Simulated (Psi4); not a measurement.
## MP2, SCS-MP2 and SOS-MP2 from spin components

System: C$_{4}$H$_{9}$NO (SMILES CC(=O)N(C)C), singlet, geometry from GFN2-xTB. Level: MP2/def2-SV(P) run with Psi4 1.11. Sums are taken with unrounded values, so a last digit can differ.

Input for Psi4:
```
memory 2 GB

molecule mol {
0 1
C    -1.677322   -0.500748   -0.651255
N    -0.574228   -0.007921    0.141751
C    -0.868691    0.332808    1.512081
C     0.674245   -0.003861   -0.389050
C     1.784552    0.449669    0.534129
O     0.885858   -0.336514   -1.539616
H    -2.449444    0.265463   -0.749323
H    -1.291938   -0.752971   -1.637233
H    -2.112237   -1.392440   -0.193365
H    -0.345137    1.239396    1.814001
H    -0.593463   -0.475785    2.197699
H    -1.938810    0.510784    1.604961
H     2.729609    0.327208    0.012568
H     1.660522    1.499278    0.792834
H     1.796925   -0.140579    1.447102
}

set {
  basis def2-sv(p)
  reference rhf
}

energy('mp2')
print_variables()
```

It gave an SCF energy of -285.793018 Eh, a same-spin correlation energy of -0.219716 Eh and an opposite-spin one of -0.639195 Eh.

**Question.** Work out the MP2, SCS-MP2 (6/5 and 1/3) and SOS-MP2 (1.3 and 0) correlation and total energies.

**Answer.** MP2: -0.639195 + (-0.219716) = -0.858910 Eh, total -286.651928 Eh, as the program printed. SCS-MP2: 1.2 × (-0.639195) + (-0.219716)/3 = -0.840272 Eh, total -286.633290 Eh. SOS-MP2: 1.3 × (-0.639195) = -0.830953 Eh, total -286.623971 Eh. Opposite spins carry 74 % of the MP2 correlation; same-spin pairs are already kept apart by exchange.
